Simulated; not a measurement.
Results of a calculation; reference values are marked as such.
Species: neutral copernicium. Configuration: [Rn] 5f14 6d10 7s2 (a chosen configuration; the ground configuration is not known). Code: a radial shooting solver on a logarithmic mesh with Libxc functionals. Model: non-relativistic Kohn-Sham, exchange-only B88, spin-polarised, spherical densities, point nucleus; relativity is left out, which matters for an element this heavy.

Unscreened Slater integrals over Kohn-Sham orbitals (eV). They are taken over the spin-up orbitals.

integral     value
F0(7s,7s)   7.1058
F0(7s,6d)   8.7458
G2(7s,6d)   1.3593
F0(7s,6p)   9.0084
G1(7s,6p)  0.44139
F0(7s,6s)   9.0653
G0(7s,6s)  0.27491
F0(6d,6d)   14.745
F2(6d,6d)   7.7900
F4(6d,6d)   5.2095
F0(6d,6p)   16.561
F2(6d,6p)   8.4826
G1(6d,6p)   10.260
G3(6d,6p)   6.4331
F0(6d,6s)   17.001
G2(6d,6s)   7.3704
F0(6p,6p)   19.359
F2(6p,6p)   10.632
F0(6p,6s)   20.123
G1(6p,6s)   14.016
F0(6s,6s)   21.009

Cost: the run behind this took 0.53 s of wall time on one thread (processor not recorded).
